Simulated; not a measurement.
Reading a saddle point

A first-order saddle point of Si₂NH₁₀F, closed shell, PBE0-D4/def2-TZVP, with one imaginary mode of 715i cm⁻¹:

Si1  (-0.866, -0.169, -0.261)
H2  (0.864, -1.011, -0.182)
H3  (-1.355, -1.556, -0.427)
H4  (-2.155, 0.627, -0.153)
Si5  (0.399, 0.870, -1.916)
H6  (0.251, -0.573, 1.893)
N7  (-0.426, 0.192, 1.539)
H8  (1.122, -1.384, 0.685)
F9  (1.246, -1.627, 1.836)
H10  (1.058, -0.168, -2.746)
H11  (-0.367, 1.806, -2.786)
H12  (1.445, 1.657, -1.202)
H13  (0.051, 1.087, 1.615)
H14  (-1.267, 0.247, 2.105)
(Å)

Computed with an electronic-structure code (basis: def2-TZVPP and def2-QZVPP); correlated methods freeze the cores. Extrapolation: Hartree–Fock as exp(−7.88 √X), correlation as X^−2.97.

Q: Which contacts change along the imaginary mode, and what lies on either side? (A judgement: the text doesn't fix the answer.)

A: By the calculation: The step is Si₂H₆ ([SiH3][SiH3]) + NH₃ + HF → Si₂NH₇ ([NH2][SiH2][SiH3]) + HF + H₂, with the molecules in contact on both sides. Shortening one way: Si1–N7, H2–H8, H6–F9; lengthening the same way: Si1–H2, H6–N7, H8–F9.
| pair | one side (Å) | saddle (Å) | other side (Å) |
| --- | --- | --- | --- |
| Si1–N7 | 4.23 | 1.89 | 1.77 |
| H2–H8 | 3.51 | 0.98 | 0.75 |
| H6–F9 | 3.13 | 1.45 | 0.96 |
| Si1–H2 | 1.48 | 1.93 | 4.06 |
| H6–N7 | 1.01 | 1.08 | 1.65 |
| H8–F9 | 0.97 | 1.18 | 2.49 |

Q: Which side is lower, and how far does the saddle lie above each? (Judge from chemistry; the value comes from the calculation.)

A: The calculation gives: The side with Si1–N7, H2–H8, H6–F9 short is lower by 2.4 kJ/mol; the saddle lies 154.6 kJ/mol above it and 152.2 kJ/mol above the other (CCSD(T) at an estimated basis limit (MP2 extrapolated from triple and quadruple zeta, plus CCSD(T) − MP2 in triple zeta); electronic energies).

T1 diagnostic: at most 0.013.

Labels in which every atom is bracketed show which atoms are joined, not bond orders.

For scale, one of the runs: CCSD(T)/def2-TZVPP, 286 basis functions, launched by `dft run in.yaml --threads 8 --pin off --events-out ev --progress --plain --max-ram 19148MiB`. Time: 2.4 min of wall clock on 8 CPU threads of an Arm Neoverse V1; the host was shared. Peak host memory: 8.4 GiB.
